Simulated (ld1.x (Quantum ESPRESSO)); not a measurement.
## Pseudopotential generation for Pa (Z = 91): TM, PBEsol, scalar-relativistic.

```
Element                 : Pa
Generator               : ld1.x (Quantum ESPRESSO) 7.5
Type                    : norm-conserving Troullier–Martins (Kleinman–Bylander form)
Functional              : PBEsol
Relativity              : scalar-relativistic
Frozen core             : [Xe] 4f14 5d10
Valence charge          : 13
Reference configuration : 5f2 6s2 6p6 6d1 7s1 7p0 (charge +1)
Partial waves           : 6s (bound): rc 2.10 bohr; 6p (bound): rc 2.00 bohr; 5f (bound): rc 1.90 bohr; 6d (bound): rc 3.90 bohr
Local potential         : the d channel
Core correction         : a·sin(br)/r model core inside 1.00 bohr
```

Occupied shells without a wave of their own: 7s. They enter only through the test configuration that unscreens the potential, and ld1.x also counts them in the model core charge.

Q: Does the generator finish with these settings?

A: Yes, a potential is produced.

Q: Estimate the cutoffs (Ry, on a coarse ladder) from which the occupation-weighted sum of valence levels, in a spherical-Bessel basis at the reference potential, stays within 10 and 1 mRy of its value at 400 Ry.

A: 80 Ry and 90 Ry.

Q: Does the potential have ghost states?

A: No extra level below or beside the all-electron valence levels (s, p, f, d tested).

Q: Which valence shell sets the plane-wave cutoff?

A: 5f: its level needs 80 Ry to come within 1 mRy, against 45 Ry for 6p.

Its largest configuration-test error is -2672 meV (5f2 6s2 6p6 6d0 7s0 7p0), which is poor. 2 of 7 tests not solved or not reliable. Not counted: 5f2 6s2 6p6 6d1 7s2 7p0 (solver errors, printed error -1187 eV); 5f1 6s2 6p6 6d2 7s2 7p0 (solver errors, printed error -2.3 eV).

ld1.x takes every shell without a wave as core, so the model core holds the 7s electrons as well and exchange and correlation see them twice. This cancels in the reference configuration, but the file is broken for other ones, and its errors say nothing about a proper core correction.

Time and hardware: the run behind this needed 4.9 s (wall time) on one thread (processor not recorded).
